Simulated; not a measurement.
Species: P3+. Configuration: [Ne] 3s2 (the NIST ground configuration). Calculated with a radial shooting solver on a logarithmic mesh with Libxc functionals: non-relativistic Kohn-Sham, PBE, spin-polarised, spherical densities, point nucleus.

Unscreened Slater integrals over Kohn-Sham orbitals (eV). They are taken over the spin-up orbitals. Empty in this configuration: 3p.

\begin{tabular}{lr}
integral & value \\ \hline
F0(3s,3s) & 14.622 \\
F0(3s,2p) & 19.312 \\
G1(3s,2p) & 1.5342 \\
F0(3s,2s) & 19.147 \\
G0(3s,2s) & 1.2213 \\
F0(3s,1s) & 21.210 \\
G0(3s,1s) & 0.62036 \\
F0(3s,3p) & 13.912 \\
G1(3s,3p) & 9.3291 \\
F0(2p,2p) & 51.699 \\
F2(2p,2p) & 23.847 \\
F0(2p,2s) & 49.120 \\
G1(2p,2s) & 29.194 \\
F0(2p,1s) & 72.542 \\
G1(2p,1s) & 10.167 \\
F0(2p,3p) & 17.957 \\
F2(2p,3p) & 3.2521 \\
G0(2p,3p) & 1.3595 \\
G2(2p,3p) & 1.3493 \\
F0(2s,2s) & 47.424 \\
F0(2s,1s) & 66.987 \\
G0(2s,1s) & 5.4742 \\
F0(2s,3p) & 17.746 \\
G1(2s,3p) & 1.0535 \\
F0(1s,1s) & 246.23 \\
F0(1s,3p) & 19.789 \\
G1(1s,3p) & 1.0124 \\
F0(3p,3p) & 13.305 \\
F2(3p,3p) & 6.8371 \\
\end{tabular}

Run time: the run behind this took 0.09 s of wall time on one thread of Arm Neoverse V2. The host was shared, so the time is rough.
